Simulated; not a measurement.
Reaction (homolysis of the C–N bond): `CN[CH2][GeH3]` → `[CH2][GeH3]`• + `C[NH]`•

Program: an electronic-structure code. Geometries: PBE0-D4/def2-TZVP. ΔE: electronic, gas phase. CCSD(T)/CBS is the MP2 limit (def2-TZVPP, def2-QZVPP) plus CCSD(T) − MP2 in def2-TZVPP, frozen cores. Functionals use def2-TZVPP. Open shells (•) are unrestricted, without spin–orbit coupling. For Ge outer-core shells are correlated without core-valence functions, which leaves a few kJ/mol of doubt a bond. Scalar relativity is left out up to krypton. Each species was taken in one conformer, which may not be the lowest.

```
             level  ΔE (kJ/mol)  difference from CCSD(T)/CBS
           ωB97X-V        352.4                         -7.4
           ωB97M-V        355.4                         -4.4
               PBE        342.4                        -17.4
              PBE0        336.5                        -23.3
SCS-MP2/def2-TZVPP        366.4                          6.6
   CCSD/def2-TZVPP        333.4                        -26.4
    MP2/def2-QZVPP        388.2                         28.4
SCS-MP2/def2-QZVPP        374.0                         14.2
      HF/CBS(def2)        198.8                       -161.0
     MP2/CBS(def2)        393.7                         33.9
       CCSD(T)/CBS        359.8                            0
```

Largest T1 diagnostic among the species: 0.013.

In def2-TZVPP, CCSD(T) changes the Hartree–Fock value by +148.0 kJ/mol (the triples alone add +13.6 kJ/mol) and MP2 changes it by +181.9 kJ/mol; breaking electron pairs costs correlation energy, which Hartree–Fock lacks. From PBE to PBE0 (25 % exact exchange), in def2-TZVPP and without D4, ΔE moves by −5.9 kJ/mol: exact exchange takes away binding that semilocal exchange gives to molecules. The D4 term adds +14.3 kJ/mol with B3LYP and +7.9 kJ/mol with PBE0; it sums over pairs of atoms, weighted by their polarisabilities, and B3LYP, whose exchange is more repulsive, gets the larger term.

B3LYP here is the variant with VWN-RPA as its local correlation; programs differ in this.

CCSD(T)/CBS has its own doubt, a few kJ/mol and more with outer-core shells, so smaller differences from it don't rank the levels.

Wall-clock times of runs on species here (6 to 13 atoms): PBE0-D4/def2-TZVPP single point (3 runs), 1.1 to 4.1 s each on 2 to 4 threads; B97M-V/def2-TZVPP single point (2 runs), 4.2 to 10 s each on 2 threads; wB97M-V/def2-TZVPP single point (3 runs), 4.7 to 16 s each on 2 to 4 threads; PBE0-D4/def2-TZVP relaxation (3 runs), 7.5 to 31 s each on 2 to 4 threads; PBE0-D4/def2-TZVP vibrational analysis (2 runs), 26 to 63 s each on 2 threads; CCSD(T)/def2-TZVPP single point (3 runs), 14 s to 5.4 min each on 2 to 4 threads. The processor was Arm Neoverse V1 (where recorded). Some hosts were shared with other jobs. The program was a development build.
